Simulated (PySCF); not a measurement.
Computed shifts of a molecule C7H14O, B3LYP/pcSseg-1 (PySCF), GIAO, gas phase, methyl protons averaged, other protons as in one frozen conformer (so protons equivalent in solution can differ) with close values merged, in ppm (number of nuclei): ¹³C: 215.0 (1), 49.5 (1), 39.7 (1), 33.2 (1), 31.2 (1), 30.6 (1), 19.7 (1). ¹H: 2.60 (1), 2.44 (1), 2.38 (3), 1.88 (1), 1.61 (2), 1.58 (1), 1.34 (3), 1.32 (2). References: ¹³C against TMS (σ = 181.3 ppm); ¹⁷O against H2O (σ = 333.8 ppm); ¹H against TMS (σ = 31.68 ppm), references at their B3LYP-D3(BJ)/def2-TZVP geometries, non-relativistic. Geometry: r2SCAN-D4/def2-SVP. Other conformers were not sampled.

Problem. Identify the compound among the candidates.
A) C=C(OC)C(C)(C)C
B) CO/C=C\C(C)(C)C
C) CCCCCC(C)=O

Solution. C, CCCCCC(C)=O
